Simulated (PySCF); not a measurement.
Match the calculated data to a structure.

All candidates are C4H5F3O3.

| technique | computed result |
| --- | --- |
| Rotational structure | rotational constants A, B, C: 2.930, 0.861, 0.816 GHz [GFN2-xTB] |
| 13C NMR | chemical shifts (computed TMS as zero) by class: 129.6 (1 C), 119.4 (1 C), 66.6 (2 C) ppm [GIAO PBE0/pcSseg-1] |
| NMR, other nuclei | isotropic shieldings of nuclei other than C and H, by class: 156 (1 O), 224 (2 O), 244 (3 F) ppm [GIAO PBE0/pcSseg-1] |
| Dipole | 3.93 D [PBE0/pcSseg-1] |
| 1H NMR | chemical shifts (computed TMS as zero) by class: 6.53 (1 H), 4.39 (2 H), 4.32 (2 H) ppm [GIAO PBE0/pcSseg-1] |

The electronic properties come from PySCF, for the isolated species, density fitting. Levels stand in brackets. Geometry: GFN2-xTB, one conformer, isolated molecule. NMR values are class means; diastereotopic atoms form classes of their own.

Task: Which candidate is it?
A. `FC(F)(F)OC1OCCO1`
B. `COC(=O)COC(F)(F)F`
C. `O=C(O)CCOC(F)(F)F`

Result: A. It is `FC(F)(F)OC1OCCO1`. Numbering: `[F:1][C:2]([F:3])([F:4])[O:5][CH:6]1[O:7][CH2:8][CH2:9][O:10]1`. Its formula, C4H5F3O3, gives 1 degree of unsaturation: 1 ring and 0 π bonds in the structure found. 4 carbons fall into 3 classes; from least to most shielded: CF3 carbon [C2] (129.6 ppm), sp3 carbon bearing three or more oxygens [C6] (119.4 ppm), ring sp3 carbon bound to oxygen [C8/C9] (66.6 ppm, 2 C). Hydrogen classes from least to most shielded: 1 H on an sp3 carbon bearing three or more oxygens, C6 (6.53 ppm), 2 H on 2 like atoms (sp3 carbon bound to oxygen), C8/C9 (4.39 ppm), 2 H on 2 like atoms (sp3 carbon bound to oxygen), C8/C9 (4.32 ppm). The other shieldings belong to: 156 ppm, ether oxygen [O5]; 224 ppm, cyclic ether oxygen [O7/O10]; 244 ppm, fluorine of a CF3 group [F1/F3/F4]. The optimised geometry has point group C1 and is an asymmetric top.

The others, at the same levels:
- `O=C(O)CCOC(F)(F)F` fails: it has 4 carbon classes against 3; its computed 13C shifts are 174.6 (1 C), 130.7 (1 C), 66.6 (1 C), 34.7 (1 C) ppm, 1H shifts are 6.33 (1 H), 4.42 (2 H), 2.94 (2 H) ppm and rotational constant A is 3.665 GHz (against 2.930 GHz).
- `COC(=O)COC(F)(F)F` fails: it has 4 carbon classes against 3; its computed 13C shifts are 173.9 (1 C), 131.3 (1 C), 68.2 (1 C), 54.9 (1 C) ppm, 1H shifts are 4.61 (2 H), 4.01 (3 H) ppm and rotational constant A is 3.178 GHz (against 2.930 GHz).

Each candidate is one conformer, not necessarily the lowest. The conformers computed, where there is a choice (atom-mapped SMILES and torsion angles):
- `[CH3:1][O:2][C:3](=[O:4])[CH2:5][O:6][C:7]([F:8])([F:9])[F:10]`: C1–O2–C3–O4 0°, O2–C3–C5–O6 166°, C3–C5–O6–C7 -84°, C5–O6–C7–F8 175°

The conformers of `FC(F)(F)OC1OCCO1` and `O=C(O)CCOC(F)(F)F` aren't listed.

Run times: 4 timed runs behind this (inputs of 15 atoms) took 28 to 88 s of wall time each, on one thread of AMD EPYC 7R43 or Arm Neoverse V1 (where recorded). Some hosts were shared with other jobs, which can slow a run.
